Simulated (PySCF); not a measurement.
PySCF input (TPSS/def2-TZVPD):

```python
from pyscf import gto, scf, dft

mol = gto.M(
    atom='''
    Sr    0.29501425   -0.11245517   -0.18468336
    F    -0.86562395    1.63285047   -0.84768634
    F    -0.37999178   -1.15803974    1.62746054
    ''',
    basis='def2-tzvpd',
    ecp='def2-tzvp',
    charge=-1,
    spin=1,
    verbose=4,
)

mf = dft.UKS(mol, xc='tpss').density_fit(auxbasis='def2-universal-jkfit')
mf.grids.level = 3
mf.conv_tol = 1e-9
mf.max_cycle = 100
mf.max_memory = 1500
mf.kernel()
if not mf.converged:
    mf = mf.newton()
    mf.kernel(mf.make_rdm1())
for _ in range(2):
    mo, _, stable, _ = mf.stability(return_status=True)
    if stable:
        break
    mf.kernel(mf.make_rdm1(mo, mf.mo_occ))
mf.analyze()
```

Part of the output, from the last SCF cycle to orbital 104:

```
Extra cycle  E= -230.677390098219  delta_E= -1.19e-12  |g|= 1.76e-06  |ddm|= 1.21e-05
converged SCF energy = -230.677390098219  <S^2> = 0.75002509  2S+1 = 2.0000251
uhf_internal: lowest eigs of H = [0.09409102 0.11096676 0.1131088 ]
<class 'pyscf.df.df_jk.DFUKS'> wavefunction is stable in the internal stability analysis
**** SCF Summaries ****
Total Energy =                        -230.677390098218780
Nuclear Repulsion Energy =              54.723125586525555
One-electron Energy =                 -445.883059762085509
Two-electron Energy =                  160.482544077341174
Two-electron Coulomb Energy =          186.022095303814552
DFT Exchange-Correlation Energy =      -25.539551226473385
HOMO-LUMO gap [eV] =                     0.249688229786735
**** MO energy ****
                             alpha | beta                alpha | beta
MO #1   energy= -24.1312118422141  | -24.1310917665545  occ= 1 | 1
MO #2   energy= -24.1312075170418  | -24.1310881997647  occ= 1 | 1
MO #3   energy= -1.31928817310819  | -1.31757656171873  occ= 1 | 1
MO #4   energy= -0.815941795517184 | -0.815594938443561 occ= 1 | 1
MO #5   energy= -0.808127648372008 | -0.807773710687207 occ= 1 | 1
MO #6   energy= -0.645021806765106 | -0.643053250963893 occ= 1 | 1
MO #7   energy= -0.631627990312104 | -0.629577719459501 occ= 1 | 1
MO #8   energy= -0.616084560731053 | -0.614399022229411 occ= 1 | 1
MO #9   energy= -0.119647105327958 | -0.119280489110994 occ= 1 | 1
MO #10  energy= -0.112768743503417 | -0.112373123457965 occ= 1 | 1
MO #11  energy= -0.109746717772436 | -0.109515952886294 occ= 1 | 1
MO #12  energy= -0.106626598202235 | -0.106364574857961 occ= 1 | 1
MO #13  energy= -0.106559814176829 | -0.106334756339141 occ= 1 | 1
MO #14  energy= -0.100185689139812 | -0.099841569854676 occ= 1 | 1
MO #15  energy= 0.0370836837855677 | 0.0462595570616742 occ= 1 | 0
MO #16  energy= 0.0791569625449781 | 0.0933398521206084 occ= 0 | 0
MO #17  energy= 0.100039997845925  | 0.105213581445842  occ= 0 | 0
MO #18  energy= 0.104316441807046  | 0.10648040567858   occ= 0 | 0
MO #19  energy= 0.141893850044709  | 0.145790633700468  occ= 0 | 0
MO #20  energy= 0.144289743144599  | 0.147929005952041  occ= 0 | 0
MO #21  energy= 0.149704018361689  | 0.153159146195987  occ= 0 | 0
MO #22  energy= 0.159012940241852  | 0.160269969220328  occ= 0 | 0
MO #23  energy= 0.161134540055963  | 0.163057930885029  occ= 0 | 0
MO #24  energy= 0.181874127427535  | 0.18926974918223   occ= 0 | 0
MO #25  energy= 0.218818405948634  | 0.222890781408581  occ= 0 | 0
MO #26  energy= 0.219682902571604  | 0.223701456454093  occ= 0 | 0
MO #27  energy= 0.234545716934968  | 0.236924880034157  occ= 0 | 0
MO #28  energy= 0.239830984012432  | 0.241198535536667  occ= 0 | 0
MO #29  energy= 0.244932034010596  | 0.249760722676859  occ= 0 | 0
MO #30  energy= 0.250381741643039  | 0.251806630619724  occ= 0 | 0
MO #31  energy= 0.258314363473723  | 0.259707258861296  occ= 0 | 0
MO #32  energy= 0.268937525498539  | 0.264078273556887  occ= 0 | 0
MO #33  energy= 0.291974094365806  | 0.291990877500311  occ= 0 | 0
MO #34  energy= 0.292055832316107  | 0.292149184711886  occ= 0 | 0
MO #35  energy= 0.294879164511454  | 0.29563086838695   occ= 0 | 0
MO #36  energy= 0.304772089472122  | 0.305277542821611  occ= 0 | 0
MO #37  energy= 0.33584716687713   | 0.336740555611559  occ= 0 | 0
MO #38  energy= 0.34539925169627   | 0.345033663884162  occ= 0 | 0
MO #39  energy= 0.459431766340258  | 0.457884033496967  occ= 0 | 0
MO #40  energy= 0.48177369308701   | 0.480425543043103  occ= 0 | 0
MO #41  energy= 0.627142654012125  | 0.62637634574882   occ= 0 | 0
MO #42  energy= 0.634084231605969  | 0.633564636218615  occ= 0 | 0
MO #43  energy= 0.641484592044031  | 0.640155171596324  occ= 0 | 0
MO #44  energy= 0.648226404713098  | 0.645489272871252  occ= 0 | 0
MO #45  energy= 0.69232737125789   | 0.688582690991774  occ= 0 | 0
MO #46  energy= 0.706410715231476  | 0.698396951921791  occ= 0 | 0
MO #47  energy= 0.715957920305946  | 0.709779102561772  occ= 0 | 0
MO #48  energy= 0.721429572834104  | 0.713349070274985  occ= 0 | 0
MO #49  energy= 0.728800992675585  | 0.722810844304514  occ= 0 | 0
MO #50  energy= 0.746180045453798  | 0.745984075046366  occ= 0 | 0
MO #51  energy= 0.759183343938508  | 0.759308946507864  occ= 0 | 0
MO #52  energy= 0.778748560587154  | 0.778288004581234  occ= 0 | 0
MO #53  energy= 0.809618936799055  | 0.807777112591427  occ= 0 | 0
MO #54  energy= 0.834179093196185  | 0.831987617482739  occ= 0 | 0
MO #55  energy= 0.890933662927944  | 0.888040487060263  occ= 0 | 0
MO #56  energy= 0.900908094423052  | 0.899355952434495  occ= 0 | 0
MO #57  energy= 0.90892084545127   | 0.908954866788028  occ= 0 | 0
MO #58  energy= 0.934092119883154  | 0.933869356879158  occ= 0 | 0
MO #59  energy= 0.940202164852686  | 0.940062544090365  occ= 0 | 0
MO #60  energy= 0.9878488755642    | 0.982325805042603  occ= 0 | 0
MO #61  energy= 1.00872358515172   | 1.00821223671822   occ= 0 | 0
MO #62  energy= 1.05590867902201   | 1.05552666391921   occ= 0 | 0
MO #63  energy= 1.12330275605783   | 1.1207639765619    occ= 0 | 0
MO #64  energy= 1.23090425764797   | 1.23009205829506   occ= 0 | 0
MO #65  energy= 1.24116324368265   | 1.24014655763386   occ= 0 | 0
MO #66  energy= 1.58335044542372   | 1.58234719247089   occ= 0 | 0
MO #67  energy= 1.59787864727704   | 1.59724623002271   occ= 0 | 0
MO #68  energy= 2.42518520529992   | 2.42501489158564   occ= 0 | 0
MO #69  energy= 2.42526711817178   | 2.42516771231413   occ= 0 | 0
MO #70  energy= 2.43510077690794   | 2.43491304229868   occ= 0 | 0
MO #71  energy= 2.43533234872963   | 2.43522064816555   occ= 0 | 0
MO #72  energy= 2.47641631885984   | 2.47631705242418   occ= 0 | 0
MO #73  energy= 2.48058874357601   | 2.48072256824769   occ= 0 | 0
MO #74  energy= 2.48270961243192   | 2.48299651254532   occ= 0 | 0
MO #75  energy= 2.49006747753399   | 2.49000157118446   occ= 0 | 0
MO #76  energy= 2.50469081990677   | 2.50454154363004   occ= 0 | 0
MO #77  energy= 2.52382873121759   | 2.52405263476823   occ= 0 | 0
MO #78  energy= 3.48770358573001   | 3.48797686557029   occ= 0 | 0
MO #79  energy= 3.51048457981304   | 3.51080348316137   occ= 0 | 0
MO #80  energy= 3.51468805464431   | 3.51494109877859   occ= 0 | 0
MO #81  energy= 3.58085050355892   | 3.58074958558381   occ= 0 | 0
MO #82  energy= 3.73311885915637   | 3.73329531261119   occ= 0 | 0
MO #83  energy= 3.75337393802192   | 3.7535372496895    occ= 0 | 0
MO #84  energy= 4.23966335457223   | 4.23966323712686   occ= 0 | 0
MO #85  energy= 4.24201204248963   | 4.24194997634946   occ= 0 | 0
MO #86  energy= 7.11597505000214   | 7.11617169419634   occ= 0 | 0
MO #87  energy= 7.11648329240374   | 7.11666235946762   occ= 0 | 0
MO #88  energy= 7.11871510457678   | 7.11890467494285   occ= 0 | 0
MO #89  energy= 7.12056658074745   | 7.12072406603595   occ= 0 | 0
MO #90  energy= 7.12069719091725   | 7.12085744681951   occ= 0 | 0
MO #91  energy= 7.12076977431591   | 7.12093464257532   occ= 0 | 0
MO #92  energy= 7.12123738664103   | 7.12139595547144   occ= 0 | 0
MO #93  energy= 7.12480559089539   | 7.12499470399541   occ= 0 | 0
MO #94  energy= 7.1263318515494    | 7.1264278648021    occ= 0 | 0
MO #95  energy= 7.12669579507404   | 7.126791278946     occ= 0 | 0
MO #96  energy= 7.1267267490348    | 7.12682159874931   occ= 0 | 0
MO #97  energy= 7.12768566359774   | 7.12778319802481   occ= 0 | 0
MO #98  energy= 7.14563269876696   | 7.14582620364953   occ= 0 | 0
MO #99  energy= 7.15326122732885   | 7.15347192668594   occ= 0 | 0
MO #100 energy= 8.63090182729617   | 8.63101416593378   occ= 0 | 0
MO #101 energy= 8.63124840840958   | 8.63136010537847   occ= 0 | 0
MO #102 energy= 8.63621139424331   | 8.63632043140484   occ= 0 | 0
MO #103 energy= 8.63735646427558   | 8.6374814602301    occ= 0 | 0
MO #104 energy= 8.66824722463569   | 8.66851180262982   occ= 0 | 0
```
